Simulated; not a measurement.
Reaction (hydrogenolysis of a C–C bond): `N#CC(N)(F)[SiH3]` + H₂ → `NC(F)[SiH3]` + `C#N`

Calculated with an electronic-structure code (gas phase, PBE0-D4/def2-TZVP geometries, no zero-point term in ΔE). CBS: MP2 limit from def2 TZ/QZ plus the TZ coupled-cluster correction, frozen cores. This one scheme is used for every species. DFT in def2-TZVPP. B3LYP here is the variant with VWN-RPA as its local correlation; programs differ in this. One conformer a species, not always the lowest.

Is it downhill or uphill in electronic energy at CCSD(T)/CBS, and by how much? (An estimate is asked.)

Computed: Downhill: ΔE = -47.8 kJ/mol.

What do these levels give: r2SCAN-D4, PBE0-D4, ωB97X-V, ωB97M-V, B2PLYP, PBE0, B3LYP, HF/def2-TZVPP, SCS-MP2/def2-TZVPP, MP2/def2-QZVPP, SCS-MP2/def2-QZVPP, CCSD/CBS(def2)? (Best estimate.)

The calculation gave: r2SCAN-D4 -37.4, PBE0-D4 -41.1, ωB97X-V -44.8, ωB97M-V -44.9, B2PLYP -49.0, PBE0 -46.6, B3LYP -52.9, HF/def2-TZVPP -68.1, SCS-MP2/def2-TZVPP -45.4, MP2/def2-QZVPP -40.6, SCS-MP2/def2-QZVPP -46.6, CCSD/CBS(def2) -53.7 kJ/mol.

Largest T1 diagnostic among the species: 0.014.

The D4 term adds +9.8 kJ/mol with B3LYP and +5.5 kJ/mol with PBE0; it sums over pairs of atoms, weighted by their polarisabilities, and B3LYP, whose exchange is more repulsive, gets the larger term. In def2-TZVPP, CCSD(T) changes the Hartree–Fock value by +21.9 kJ/mol (the triples alone add +5.9 kJ/mol) and MP2 changes it by +28.6 kJ/mol. From PBE to PBE0 (25 % exact exchange), in def2-TZVPP and without D4, ΔE moves by −5.1 kJ/mol.

Wall-clock times of runs on species here (2 to 11 atoms): B97M-V/def2-TZVPP single point (3 runs), 0.15 to 12 s each on 2 threads; r2SCAN-D4/def2-TZVPP single point (4 runs), 0.2 to 6.5 s each on 2 to 4 threads; wB97M-V/def2-TZVPP single point (4 runs), 0.15 to 15 s each on 2 to 4 threads; CCSD(T)/def2-TZVPP single point (4 runs), 0.1 s to 3.8 min each on 2 to 4 threads. They ran on Arm Neoverse V1 or Arm Neoverse V2 (where recorded). Some hosts were shared, and the program was a development build.
